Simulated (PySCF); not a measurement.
A calculated (PBE0, PySCF 2.14, cc-pwCVTZ-X2C, the spin-free X2C one-electron Hamiltonian (Gaussian nucleus)) atom or ion has these occupied shells.

| shell | electrons | orbital energy (eV) | rms radius, mean of both spins (bohr) |
| --- | --- | --- | --- |
| 1s β | 1 | -118664.2 | 0.0150 |
| 1s α | 1 | -118664.2 | 0.0150 |
| 2s α | 1 | -22326.4 | 0.0609 |
| 2s β | 1 | -22326.4 | 0.0609 |
| 2p α | 3 | -18655.6 | 0.0575 |
| 2p β | 3 | -18655.6 | 0.0575 |
| 3s α | 1 | -5687.9 | 0.155 |
| 3s β | 1 | -5687.3 | 0.155 |
| 3p α | 3 | -4662.5 | 0.161 |
| 3p β | 3 | -4661.9 | 0.161 |
| 3d α | 5 | -3714.7 | 0.148 |
| 3d β | 5 | -3714.2 | 0.148 |
| 4s α | 1 | -1477.7 | 0.334 |
| 4s β | 1 | -1477.3 | 0.334 |
| 4p α | 3 | -1139.1 | 0.360 |
| 4p β | 3 | -1138.8 | 0.360 |
| 4d α | 5 | -781.40 | 0.377 |
| 4d β | 5 | -781.08 | 0.377 |
| 4f α | 7 | -413.51 | 0.376 |
| 4f β | 7 | -412.87 | 0.376 |
| 5s α | 1 | -341.65 | 0.693 |
| 5s β | 1 | -339.85 | 0.693 |
| 5p α | 3 | -235.42 | 0.778 |
| 5p β | 3 | -232.95 | 0.778 |
| 5d α | 5 | -118.57 | 0.923 |
| 5d β | 5 | -115.01 | 0.923 |
| 6s α | 1 | -63.713 | 1.55 |
| 6s β | 1 | -60.717 | 1.55 |
| 6p α | 3 | -37.634 | 1.90 |
| 6p β | 3 | -35.260 | 1.90 |
| 5f α | 5 | -16.861 | 1.59 |

(1) Name the element and its charge.

Answers

(1) Np²⁺ (neptunium, charge +2), in [Rn] 5f5, one real determinant.

Time and hardware: the PySCF run behind this took 34 s of wall time on one thread of Arm Neoverse V1. The host was shared with other jobs. Work shared with other runs, such as the integrals, isn't counted.
